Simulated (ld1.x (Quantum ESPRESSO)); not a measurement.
# Logarithmic derivatives: Cs, PAW

| Property | Result |
| --- | --- |
| Element | caesium (Cs) |
| Generator | ld1.x (Quantum ESPRESSO) 7.5 |
| Type | PAW |
| Functional | PBE |
| Relativity | scalar-relativistic |
| Frozen core | [Xe] |
| Valence charge | 1 |
| Reference configuration | 5d1 6s0 6p0 |
| Partial waves | 6s (bound, empty): rcut 3.30, rcutus 4.05 bohr; 6s channel at 0.4 Ry: rcut 3.30, rcutus 4.05 bohr; 6p (bound, empty): rcut 3.30, rcutus 3.85 bohr; 6p channel at 2.05 Ry: rcut 3.30, rcutus 3.85 bohr; 5d (bound): rcut 4.00, rcutus 5.50 bohr; 5d channel at 1.25 Ry: rcut 4.00, rcutus 5.50 bohr |
| Local potential | all-electron potential smoothed inside 3.00 bohr (lloc = -1) |
| Core correction | a·sin(br)/r model core, default radius (ld1.x builds one for every PAW set, though the input has nlcc=.false.) |
| Augmentation charge | BESSEL, radius 2.40 bohr |

The phase is arctan(r·u′/u) with u = r·R(r), unwrapped; energies in Ry, scanned from -2 to 5 Ry. A pole is an energy at which the radial function vanishes at the test radius. The pseudo phase is shifted by a multiple of π to meet the all-electron one at the reference energy, and phase errors are pseudo minus all-electron; the curves can meet again beyond the range given. Levels narrower than the energy grid can be missing from the lists of poles. Where the grid stepped over a known ghost or core level, its pole and its step of π were put in at the level’s energy.

```json
{"channel": "s", "radius (bohr)": "5.97", "reference energy (Ry)": "-0.16", "poles, all-electron": "-1.98, 0.11, 1.67, 4.05", "poles, pseudo": "0.09, 1.76, 4.73", "unbroken range about the reference energy with phases within 0.05 rad": "-2.0 to 0.7", "phase error 1 Ry above the reference energy (rad)": "+0.078"}
{"channel": "p", "radius (bohr)": "5.97", "reference energy (Ry)": "-0.07", "poles, all-electron": "-1.01, 0.45, 2.14, 4.60", "poles, pseudo": "0.43, 2.15", "unbroken range about the reference energy with phases within 0.05 rad": "-1.0 to 1.1", "phase error 1 Ry above the reference energy (rad)": "+0.009"}
{"channel": "d", "radius (bohr)": "5.97", "reference energy (Ry)": "-0.04", "poles, all-electron": "0.09, 1.18, 3.05", "poles, pseudo": "0.09, 1.18, 2.94", "unbroken range about the reference energy with phases within 0.05 rad": "below 0.5", "phase error 1 Ry above the reference energy (rad)": "-0.001"}
```

The ghost test of this file was not conclusive. Its overlap operator is not positive definite in a basis up to 400 Ry (lowest eigenvalue s -0.12, p -0.61), so the file is unfit for use: the generalised eigenproblem breaks down once the basis is large enough, and its test numbers describe a broken file.

Phases in the p channel:

```csv
E (Ry),all-electron,pseudo
-2.00,4.589,1.448
-1.52,4.569,1.428
-1.04,4.513,1.393
-0.56,1.316,1.311
-0.08,0.624,0.630
0.40,-1.543,-1.555
0.88,-1.801,-1.795
1.36,-4.285,-4.256
1.84,-4.652,-4.651
2.32,-4.741,-4.740
2.80,-4.844,-4.832
3.28,-6.229,-5.325
3.76,-7.728,-7.638
4.24,-7.819,-7.779
4.72,-7.864,-7.828
```

Cost: the calculation behind this took 0.97 s (wall time) on one thread (processor not recorded).
